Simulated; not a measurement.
The gradient vanishes at this geometry of MnH2 (point group Cs).

```xyz
3

Mn    -0.0015     0.0392    -0.5141
H      1.4245    -0.0034     0.2725
H     -1.4230    -0.0357     0.2416
```
Charge 0, spin multiplicity 4.

**Question.** A frequency calculation with PBE0/def2-TZVP, unrestricted follows. What does it show?

**Answer.** Minimum. Modes (cm⁻¹): 302, 1613, 1634. At this level the state lies 44.6 kcal/mol above the end found at multiplicity 6. <S²> is 4.53 against 3.75 for a pure state, so the energy is that of a mixture of spin states.
